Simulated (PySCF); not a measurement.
Isomers of C3H12AsB.

All values: PBE0/pcSseg-1 (PySCF) at PBE0-D3(BJ)/def2-SVP geometries, gas phase, one conformer each. The calculation is non-relativistic, for arsenic too.

(1) Rank by dipole moment, highest first.
A. `[BH3-:1][AsH2+:2][CH:3]([CH3:4])[CH3:5]` with B1–As2–C3–C4 55°
B. B(AsH3)Me3, `CB(C)(C)<-[AsH3]`
C. `[BH3-:1][AsH2+:2][CH2:3][CH2:4][CH3:5]` with B1–As2–C3–C4 180°, As2–C3–C4–C5 180°
D. `[CH3:1][CH2:2][CH2:3][BH2-:4][AsH3+:5]` with C1–C2–C3–B4 -64°, C2–C3–B4–As5 82°

Answers

(1) C (5.04 D), A (4.86 D), D (3.35 D), B (2.87 D).

All values together:

| SMILES | μ (D) | HOMO (eV) | LUMO (eV) | lowest IAO charge (e) | highest IAO charge (e) | lowest Hirshfeld charge (e) | highest Hirshfeld charge (e) |
| --- | --- | --- | --- | --- | --- | --- | --- |
| [BH3-][AsH2+]C(C)C | 4.86 | -8.16 | 0.21 | -0.628 (B) | +0.743 (As) | -0.146 (B) | +0.377 (As) |
| CB(C)(C)<-[AsH3] | 2.87 | -7.87 | 0.32 | -0.546 (C) | +0.441 (As) | -0.206 (C) | +0.330 (As) |
| CCC[BH2-][AsH3+] | 3.35 | -7.89 | 0.21 | -0.405 (C) | +0.560 (As) | -0.144 (C) | +0.349 (As) |
| [BH3-][AsH2+]CCC | 5.04 | -8.24 | 0.25 | -0.626 (B) | +0.761 (As) | -0.146 (B) | +0.383 (As) |

Conformers: `[BH3-:1][AsH2+:2][CH:3]([CH3:4])[CH3:5]` with B1–As2–C3–C4 55°; `[CH3:1][CH2:2][CH2:3][BH2-:4][AsH3+:5]` with C1–C2–C3–B4 -64°, C2–C3–B4–As5 82°; `[BH3-:1][AsH2+:2][CH2:3][CH2:4][CH3:5]` with B1–As2–C3–C4 180°, As2–C3–C4–C5 180°.

Timing: 4 timed runs behind this (PBE0/pcSseg-1 NMR shielding; inputs of 17 atoms) took 19 to 42 s of wall time each, on one thread of Intel Xeon at 2.7 GHz (where recorded). Some hosts were shared with other jobs, which can slow a run.
